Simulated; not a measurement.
A set of 12 reactions (substitution), with CCSD(T)/CBS values in kJ/mol:

```
                                                                                                           reaction     ΔE
                                                           `Cl[CH]1[CH2][GeH2]1` + H₂S → `S[CH]1[CH2][GeH2]1` + HCl  -21.4
                                                                       `OC[SiH](S)Cl` + `BO` → `BOCO` + `S[SiH2]Cl`   41.3
                                                                     `FCOCF` + `[SH][SnH3]` → `FC[S][SnH3]` + `OCF`    2.2
                                                         `CB(F)F` + `C[NH][SnH2][OH]` → `C[N](C)[SnH2][OH]` + `FBF`   82.2
                                                                 `N=CNBCl` + `[SH][SnH3]` → `N=C[S][SnH3]` + `NBCl`  -13.0
                                  `C=C[Si](O)(O)[SiH3]` + `[CH3][Zn][NH2]` → `C=C[NH][Zn][CH3]` + `O[SiH](O)[SiH3]`   43.9
                                                `C=CC(C)(F)S` + `O[Si](Cl)(Cl)Cl` → `C=CO[Si](Cl)(Cl)Cl` + `CC(F)S`   52.0
`C[O][SnH]([CH3])[O]CC(F)(F)F` + `[OH][Ti]([F])([F])[F]` → `FC(F)(F)C[O][Ti]([F])([F])[F]` + `C[O][SnH]([CH3])[OH]`    6.3
                                                                                   `SCCS` + `OBF` → `FBOCS` + CH₃SH   58.4
               `[CH3][Sn]([CH3])([CH3])[CH3]` + `O[SiH2][S][GeH3]` → `CO[SiH2][S][GeH3]` + `[CH3][SnH]([CH3])[CH3]`   87.7
                          `C[Si]1(F)CN1` + `[NH2][Zr]([Cl])([Cl])[Cl]` → `C[NH][Zr]([Cl])([Cl])[Cl]` + `F[SiH]1CN1`   84.6
                                                                   `C[S][Ge][F]` + `NCSS` → `CNCSS` + `[F][Ge][SH]`   14.8
```

Program: an electronic-structure code. Geometries: PBE0-D4/def2-TZVP. ΔE: electronic, gas phase. CCSD(T)/CBS adds triple-zeta CCSD(T) − MP2 to the extrapolated MP2 energy (def2 sets, frozen cores). This one scheme is used for every species. Functionals use def2-TZVPP. Elements past krypton have def2 core potentials. For Ge, Sn, Ti, Zr outer-core shells are correlated without core-valence functions, which leaves a few kJ/mol of doubt a bond. Scalar relativity is left out up to krypton. One conformer a species, not always the lowest.

**Question.** Give the mean, mean absolute and largest difference (level minus CCSD(T)/CBS, kJ/mol) for: r2SCAN-D4, PBE0-D4, ωB97X-V, ωB97M-V, PBE, r2SCAN, PBE0, MP2/def2-TZVPP, CCSD/def2-TZVPP, HF/def2-QZVPP, SCS-MP2/def2-QZVPP, HF/CBS(def2), MP2/CBS(def2), CCSD/CBS(def2). (Estimate.)

**Answer.** The program gave:
```csv
level,mean,mean absolute,largest
r2SCAN-D4,-1.7,5.0,-10.1
PBE0-D4,-2.1,3.8,-10.9
ωB97X-V,-2.3,5.9,-14.2
ωB97M-V,-0.1,4.2,-9.4
PBE,-4.1,6.8,-15.1
r2SCAN,-1.8,5.6,-11.1
PBE0,-2.4,5.7,-13.6
MP2/def2-TZVPP,0.3,2.2,4.5
CCSD/def2-TZVPP,-1.2,4.3,9.1
HF/def2-QZVPP,-4.7,13.2,-23.9
SCS-MP2/def2-QZVPP,-1.2,1.5,-4.3
HF/CBS(def2),-4.7,13.3,-23.9
MP2/CBS(def2),1.7,4.1,9.3
CCSD/CBS(def2),0.1,1.5,3.6
```

The largest T1 diagnostic in the set is 0.023, for `[OH][Ti]([F])([F])[F]` (customary mark 0.02).

CCSD(T)/CBS is a level of theory with its own doubt, and the functionals carry their triple-zeta basis error, so these figures describe this set and don't rank the functionals.

Wall-clock times of runs on species here (2 to 19 atoms): PBE0-D4/def2-TZVPP single point (47 runs), 0.2 to 47 s each on 2 to 6 threads, plus one NVIDIA H100 GPU for 10 of the runs; B97M-V/def2-TZVPP single point (32 runs), 0.55 to 27 s each on 2 to 6 threads, plus one NVIDIA H100 GPU for 4 of the runs; wB97M-V/def2-TZVPP single point (47 runs), 0.7 to 32 s each on 2 to 6 threads, plus one NVIDIA H100 GPU for 10 of the runs; MP2/def2-QZVPP single point (35 runs), 3.1 to 53 s each on 2 to 6 threads, plus one NVIDIA H100 GPU for 10 of the runs; CCSD(T)/def2-TZVPP single point (45 runs), 0.25 s to 5.3 min each on 2 to 6 threads, plus one NVIDIA H100 GPU for 13 of the runs; PBE0-D4/def2-TZVP vibrational analysis (30 runs), 1.5 s to 5.7 min each on 2 to 4 threads, plus one NVIDIA H100 GPU for 3 of the runs. They ran on various AMD EPYC, Arm Neoverse and Intel Xeon processors (where recorded). Some hosts and some GPUs were shared with other jobs. The program was a development build.
